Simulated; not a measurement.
Reactions of C4H7NO (`COCCC#N`).

Program: an electronic-structure code. Geometries: PBE0-D4/def2-TZVP. ΔE: electronic, gas phase. CBS: MP2 limit from def2 TZ/QZ plus the TZ coupled-cluster correction, frozen cores. This one scheme is used for every species. Functionals use def2-TZVPP. B3LYP here is the variant with VWN-RPA as its local correlation; programs differ in this. Elements past krypton have def2 core potentials. For Br, Sn outer-core shells are correlated without core-valence functions, which leaves a few kJ/mol of doubt a bond. Scalar relativity is left out up to krypton. One conformer a species, not always the lowest.

```json
{"reaction": "`COCCC#N` + `[SiH3]N[SiH3]` → `CN([SiH3])[SiH3]` + `N#CCCO`", "PBE-D4 (eV)": "-0.05", "r2SCAN-D4 (eV)": "-0.01", "B3LYP-D4 (eV)": "-0.02", "CCSD(T)/CBS(def2) (eV)": "-0.04"}
{"reaction": "`COCCC#N` + HBr → `N#CCBr` + `COC`", "PBE-D4 (eV)": "0.38", "r2SCAN-D4 (eV)": "0.43", "B3LYP-D4 (eV)": "0.39", "CCSD(T)/CBS(def2) (eV)": "0.45"}
{"reaction": "`COCCC#N` + H₂O → `COCCO` + `C#N`", "PBE-D4 (eV)": "0.70", "r2SCAN-D4 (eV)": "0.68", "B3LYP-D4 (eV)": "0.66", "CCSD(T)/CBS(def2) (eV)": "0.68"}
{"reaction": "`COCCC#N` + CH₃OH → `COCOC` + `CC#N`", "PBE-D4 (eV)": "-0.12", "r2SCAN-D4 (eV)": "-0.15", "B3LYP-D4 (eV)": "-0.14", "CCSD(T)/CBS(def2) (eV)": "-0.07"}
{"reaction": "`COCCC#N` + `CCCC#N` → `N#CCCCCC#N` + `COC`", "PBE-D4 (eV)": "0.03", "r2SCAN-D4 (eV)": "0.03", "B3LYP-D4 (eV)": "0.03", "CCSD(T)/CBS(def2) (eV)": "0.01"}
{"reaction": "`COCCC#N` + `C[SiH](N)N` → `C[SiH](N)NC#N` + `CCOC`", "PBE-D4 (eV)": "0.00", "r2SCAN-D4 (eV)": "0.01", "B3LYP-D4 (eV)": "0.02", "CCSD(T)/CBS(def2) (eV)": "0.15"}
{"reaction": "`COCCC#N` + `[SH][SnH3]` → `C[S][SnH3]` + `N#CCCO`", "PBE-D4 (eV)": "-0.29", "r2SCAN-D4 (eV)": "-0.26", "B3LYP-D4 (eV)": "-0.24", "CCSD(T)/CBS(def2) (eV)": "-0.30"}
{"reaction": "`COCCC#N` + `OBO` → `N#COBO` + `CCOC`", "PBE-D4 (eV)": "0.75", "r2SCAN-D4 (eV)": "0.76", "B3LYP-D4 (eV)": "0.78", "CCSD(T)/CBS(def2) (eV)": "0.89"}
{"reaction": "`COCCC#N` + CH₄ → `CCCOC` + `C#N`", "PBE-D4 (eV)": "0.43", "r2SCAN-D4 (eV)": "0.43", "B3LYP-D4 (eV)": "0.42", "CCSD(T)/CBS(def2) (eV)": "0.32"}
{"reaction": "`COCCC#N` + `CC` → `CCCCC#N` + CH₃OH", "PBE-D4 (eV)": "-0.34", "r2SCAN-D4 (eV)": "-0.34", "B3LYP-D4 (eV)": "-0.32", "CCSD(T)/CBS(def2) (eV)": "-0.43"}
```

Largest T1 diagnostic: 0.015, for `N#COBO`.

Wall times of runs on species here (2 to 16 atoms): PBE-D4/def2-TZVPP single point (26 runs), 0.25 to 6 s each on 2 to 4 threads, plus one NVIDIA H100 GPU for 2 of the runs; B3LYP-D4/def2-TZVPP single point (26 runs), 0.25 to 8 s each on 2 to 4 threads, plus one NVIDIA H100 GPU for 2 of the runs; PBE0-D4/def2-TZVP relaxation (26 runs), 0.8 to 63 s each on 2 to 4 threads, plus one NVIDIA H100 GPU for 3 of the runs; PBE0-D4/def2-TZVP vibrational analysis (22 runs), 0.8 s to 5.2 min each on 2 to 4 threads, plus one NVIDIA H100 GPU for 2 of the runs. They ran on various AMD EPYC, Arm Neoverse and Intel Xeon processors (where recorded). Some hosts and some GPUs were shared, so the times are rough. The program was a development build.
